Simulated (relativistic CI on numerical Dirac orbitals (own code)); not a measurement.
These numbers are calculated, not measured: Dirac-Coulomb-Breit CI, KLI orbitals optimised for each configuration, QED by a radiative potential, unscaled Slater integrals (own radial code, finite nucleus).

CI space (outside the closed core [Kr] 4d10): 4f¹⁴5s²5p⁶5d⁷, 4f¹⁴5s²5p⁶5d⁶5f, 4f¹⁴5s²5p⁵5d⁸, 4f¹⁴5s²5p⁶5d⁶5g, 4f¹⁴5s²5p⁶5d⁶6s, 4f¹⁴5s²5p⁵5d⁷5f, 4f¹⁴5s5p⁶5d⁸, 4f¹⁴5s²5p⁶5d⁵5f6s, 4f¹⁴5s²5p⁶5d⁶6p, 4f¹⁴5s²5p⁵5d⁷5g, 4f¹⁴5s5p⁶5d⁷5f, 4f¹⁴5s²5p⁶5d⁵6s6p, 4f¹⁴5s²5p⁵5d⁷6s, 4f¹³5s²5p⁶5d⁸, 4f¹⁴5s²5p⁶5d⁵6s², 4f¹⁴5s²5p⁶5d⁴5f6s², 4f¹⁴5s²5p⁶5d⁴5g6s², 4f¹⁴5s²5p⁵5d⁵5f6s², 4f¹⁴5p⁶5d⁹, 4f¹⁴5p⁵5d¹⁰, 4f¹⁴5p⁵5d⁹5f. Double excitations out of closed p, d and f shells are left out; levels of such configurations are missing from the list, as are those of other unlisted configurations, and high levels can miss mixing partners. These lack a partner that the ground configuration has and come out too high: 4f¹⁴5s²5p⁵5d⁷5g, 4f¹⁴5s²5p⁵5d⁷6s, 4f¹³5s²5p⁶5d⁸.

At this charge energies of transitions that change n are usually good to better than 1 %, and those within a shell (Δn = 0) to a few per cent.

Outline of the computed level scheme of Lv XLII. Lowest level of each configuration: 4f¹⁴5s²5p⁶5d⁷ ⁴F9/2 at 0.000 eV; 4f¹⁴5s²5p⁶5d⁶5f ⁴G°9/2 at 221.643 eV; 4f¹⁴5s²5p⁵5d⁸ ⁴G°11/2 at 229.906 eV.

Some strong electric-dipole decays among the lowest 45 levels: 4f¹⁴5s²5p⁵5d⁸ ⁴D°7/2 → 4f¹⁴5s²5p⁶5d⁷ ⁴F9/2 (4.9e+11 s⁻¹); 4f¹⁴5s²5p⁵5d⁸ ⁴F°9/2 → 4f¹⁴5s²5p⁶5d⁷ ⁴F9/2 (1.5e+10 s⁻¹); 4f¹⁴5s²5p⁵5d⁸ ²D°5/2 → 4f¹⁴5s²5p⁶5d⁷ ²P3/2 (9.6e+09 s⁻¹); 4f¹⁴5s²5p⁵5d⁸ ²D°5/2 → 4f¹⁴5s²5p⁶5d⁷ ²D5/2 (9.0e+09 s⁻¹); 4f¹⁴5s²5p⁶5d⁶5f ²F°7/2 → 4f¹⁴5s²5p⁶5d⁷ ⁴F9/2 (7.9e+09 s⁻¹); 4f¹⁴5s²5p⁵5d⁸ ⁴D°7/2 → 4f¹⁴5s²5p⁶5d⁷ ²D5/2 (7.7e+09 s⁻¹); 4f¹⁴5s²5p⁵5d⁸ ⁴D°7/2 → 4f¹⁴5s²5p⁶5d⁷ ⁴F9/2 (5.9e+09 s⁻¹); 4f¹⁴5s²5p⁵5d⁸ ⁴G°11/2 → 4f¹⁴5s²5p⁶5d⁷ ⁴F9/2 (4.8e+09 s⁻¹).

LS names give the leading component of a level, which can be under half, so a name can repeat, a term be missing and a line seem to break the LS rules.

Timing: the calculation behind this took 14 s of wall time on one thread of Intel Xeon Platinum 8259CL (Skylake/Cascade Lake). The host was shared with other jobs, which can slow a run.
